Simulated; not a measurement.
Problem. All-electron atom: the tennessine anion Ts- in [Rn] 5f14 6d10 7s2 7p6. All-electron calculation, scalar-relativistic Kohn-Sham, PBE, spin-polarised, spherical densities, point nucleus; hard spherical wall at 3.5 bohr. Program: a radial shooting solver on a logarithmic mesh with Libxc functionals. Some entries of the table are withheld. Estimate them.

orbital  occ.  eigenvalue (hartree)  <1/r> (bohr^-1)  <r> (bohr)
1s          2             -8093.510            222.6    0.008819
2s          2             -1688.266            52.08     0.03726
2p          6             -1204.596            33.36     0.03922
3s          2             -456.5228            18.04     0.09828
3p          6             -328.7444            13.09      0.1105
3d         10             -262.0562            11.66      0.1026
4s          2             -133.1049            7.781      0.2099
4p          6             -92.03541            5.983      0.2416
4d         10             -66.72371            5.321      0.2500
4f         14             -44.12891            4.943      0.2362
5s          2             -35.79088            3.682      0.4111
5p          6             -22.02092              (1)      0.4856
5d         10             -12.63690            2.475      0.5444
6s          2              -6.77370            1.716      0.8159
5f         14              -4.17760            2.063      0.6263
6p          6              -2.85120            1.290       1.030
6d         10              -0.25518           0.9419       1.372
7s          2              -0.09824           0.7069       1.804
7p          6               0.74050           0.5842       2.122
6f          0                   (2)           0.5815       2.027
7d          0                   (3)           0.6039       2.208

Solution. 
(1) 5p <1/r> (bohr^-1): 2.889
(2) 6f eigenvalue (hartree): 1.42040
(3) 7d eigenvalue (hartree): 1.63793

Timing: the calculation behind this took 0.49 s on one thread (processor not recorded).
